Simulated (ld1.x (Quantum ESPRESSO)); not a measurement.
**Building the TM potential for S (PBE, scalar-relativistic).**

ld1.x (Quantum ESPRESSO) 7.5 was run on this input:

```
&input
   title='S', zed=16., rel=1, dft='PBE', iswitch=3,
   config='[Ne] 3s2 3p2 3d-2',
   nld=3, rlderiv=1.50, eminld=-5.0, emaxld=5.0, deld=0.02
 /
 &inputp
   pseudotype=2, tm=.true., lloc=1,
   nlcc=.true., new_core_ps=.true., rcore=0.35,
   file_pseudopw='S.UPF', file_wfcaegen='ae.wfc', file_wfcncgen='nc.wfc', file_beta='beta', file_chi='chi'
 /
3
3S  1  0   2.00   0.00  1.35  1.35  0.0
3D  3  2  -2.00   0.40  1.15  1.15  0.0
3P  2  1   2.00   0.00  0.50  0.50  0.0
 &test
   configts(1)='3s2 3p2'
 /
```

Command:

```bash
ld1.x < S.in > S.out
```

Resulting log (shortened: banner, matrices, multipoles, cross overlaps and the repeated all-electron block are left out):

```
[... start of the log left out ...]
     s(3P/3P) =  1.000000  <r> =   1.7665  <r2> =    3.6338  r(max) =   1.4954

     ------------------------ End of All-electron run ------------------------

     --------------------- Generating NC pseudopotential ---------------------

      Generating local pot.: lloc=1, matching radius rcloc =   0.5000

      Computing core charge for nlcc:

       r > 0.35 : true rho core
      Core charge pseudized with two Bessel functions
      Integrated core pseudo-charge :   8.39

      Wfc   3S  rcut= 1.353  Using Troullier-Martins method

      Wfc   3D  rcut= 1.136  Using Troullier-Martins method

       Warning: n=2, l=1 expected 0 nodes, found 1
       Setting wfc to zero for this iteration
       (This warning will only be printed once per wavefunction)

     ------------------- End of pseudopotential generation -------------------

     Computing logarithmic derivative in   1.50483

       Warning: n=1, l=0 expected 0 nodes, found 1
       Setting wfc to zero for this iteration
       (This warning will only be printed once per wavefunction)

 %%%%%%%%%%%%%%%%%%%%%%%%%%%%%%%%%%%%%%%%%%%%%%%%%%%%%%%%%%%%%%%%%%%%%%%%%%%%%%
     Error in routine run_pseudo (1):
     Errors in PS-KS equation
 %%%%%%%%%%%%%%%%%%%%%%%%%%%%%%%%%%%%%%%%%%%%%%%%%%%%%%%%%%%%%%%%%%%%%%%%%%%%%%

     stopping ...
```

The run stopped because the pseudo-atom solver did not find the valence states with the expected number of nodes, which is the usual sign of a ghost state.

The run took about 0.3 s on one core of a shared server CPU.
